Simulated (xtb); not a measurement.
Intended: beryllium atom (Be), singlet (GFN-xTB shapes and energies of metal compounds can be far from the true ones), GFN2-xTB in xtb 6.7.1.

Here is a job for xtb.
```
$ xtb mol.xyz --gfn 2 --chrg 0 --uhf 0 --alpb acetontirile --json

# file mol.xyz
1

Be     0.00000000     0.00000000     0.00000000
```

The log (banner, timings and long lists left out):

```
   ID    Z sym.   atoms
    1    4 Be     1

           -------------------------------------------------
          |                Calculation Setup                |
           -------------------------------------------------

########################################################################
[ERROR] Program stopped due to fatal error
-2- Could not setup defaults
-1- solv_model_loadInternalParam: solvent: 'acetontirile' is not parametrized
########################################################################
```

Task: What went wrong, and how is it mended?

Result: The solvent name is misspelt. The program stops before any SCF cycle: `-1- solv_model_loadInternalParam: solvent: 'acetontirile' is not parametrized`. Mend: a solvent from the ALPB list, or none as in the mended run.
```diff
-$ xtb mol.xyz --gfn 2 --chrg 0 --uhf 0 --alpb acetontirile --json
+$ xtb mol.xyz --gfn 2 --chrg 0 --uhf 0 --json
```
The mended run converges to -0.56911 Eh.
